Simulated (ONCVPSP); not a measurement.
**How hard is this Ga (Z = 31) ONCV potential?**

```
Element                 : Ga (Z = 31)
Generator               : ONCVPSP 4.0.1
Type                    : optimised norm-conserving Vanderbilt (ONCV)
Functional              : PBEsol
Relativity              : scalar-relativistic
Frozen core             : [Ar]
Valence charge          : 13
Reference configuration : 3d10 4s2 4p0.5 (charge +0.5)
Partial waves           : 4s: rc 1.85 bohr, ncon 4, nbas 8, qcut 3.2 1/bohr, 3 projectors, debl 1 Ha; 4p: rc 2.05 bohr, ncon 3, nbas 8, qcut 4.1 1/bohr, 2 projectors, debl 2.4 Ha; 3d: rc 0.80 bohr, ncon 4, nbas 8, qcut 16.6 1/bohr, 1 projector
Local potential         : polynomial inside 0.55 bohr (lpopt 5, dvloc0 4 Ha)
Core correction         : none
```

Problem. For each optimised wave give the share of its norm inside rc, the residual kinetic energy above qcut (Ha) and the cutoffs (Ha) for errors of 10, 1, 0.1 and 0.01 mHa per electron.

Solution.

```csv
wave,norm inside rc,residual KE,10 mHa,1 mHa,0.1 mHa,0.01 mHa
4s,0.347,4.8e-03,4.2,14.5,46.2,54.0
s projector 2,0.183,8.2e-03,4.9,12.8,45.6,70.2
s projector 3,0.104,2.2e-02,5.8,14.7,42.4,70.3
4p,0.216,4.8e-05,1.5,4.7,7.5,28.0
p projector 2,0.129,1.2e-03,6.4,8.8,18.0,55.2
3d,0.593,2.4e-04,108.3,126.1,219.9,380.5
```

The occupied waves need 126 Ha and 220 Ha for 1 and 0.1 mHa. Note: ghosts flagged at negative energy: s at -166.4 eV, p at -44.6 eV; GHOST(+) flags only above 600 eV. A true bound ghost makes a file unfit for plane-wave use.

The ONCVPSP run behind this needed 4.2 s of wall time on one thread (processor not recorded).
